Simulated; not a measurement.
Reaction (redistribution): `[Cl][SnH2][GeH3]` + `CSB(F)Cl` → `C[S][SnH2][Cl]` + `F[B](Cl)[GeH3]`

Calculated with an electronic-structure code (gas phase, PBE0-D4/def2-TZVP geometries, no zero-point term in ΔE). CCSD(T)/CBS adds triple-zeta CCSD(T) − MP2 to the extrapolated MP2 energy (def2 sets, frozen cores). Functionals use def2-TZVPP. B3LYP here is the variant with VWN-RPA as its local correlation; programs differ in this. Elements past krypton have def2 core potentials. For Ge, Sn outer-core shells are correlated without core-valence functions, which leaves a few kJ/mol of doubt a bond. Scalar relativity is left out up to krypton. One conformer a species, not always the lowest.

```tsv
level	ΔE (kJ/mol)	difference from CCSD(T)/CBS
PBE-D4	70.5	5.8
revPBE-D4	69.2	4.5
B97M-V	69.0	4.3
PBE	71.7	7.0
revPBE	69.4	4.7
BLYP	69.8	5.1
B3LYP	71.8	7.1
MP2/def2-SVP	80.9	16.2
CCSD(T)/def2-TZVPP	66.9	2.2
CCSD/CBS(def2)	65.4	0.7
CCSD(T)/CBS	64.7	0
```

Largest T1 diagnostic among the species: 0.013.

At CCSD(T), def2-SVP lies +14.4 kJ/mol from the extrapolated value and def2-TZVPP +2.2 kJ/mol. Leaving LDA and LC-ωPBE aside and taking each functional with its dispersion term where it has one, the values, not all of them listed here, spread over 6.8 kJ/mol, from ωB97X-V to r2SCAN0-D4. LDA lies +6.0 kJ/mol from PBE without D4.

CCSD(T)/CBS has its own doubt, a few kJ/mol and more with outer-core shells, so smaller differences from it don't rank the levels.

Wall times of runs on species here (7 to 9 atoms): revPBE-D4/def2-TZVPP single point (4 runs), 1.9 to 3.4 s each on 2 to 4 threads; LC-wPBE/def2-TZVPP single point, 4.6 s on 2 threads; B97M-V/def2-TZVPP single point (4 runs), 7.5 to 14 s each on 2 to 4 threads; PBE0-D4/def2-TZVP vibrational analysis (4 runs), 91 s to 5.9 min each on 2 to 4 threads. The processor was Arm Neoverse V1 (where recorded). Some hosts were shared with other jobs. The program was a development build.
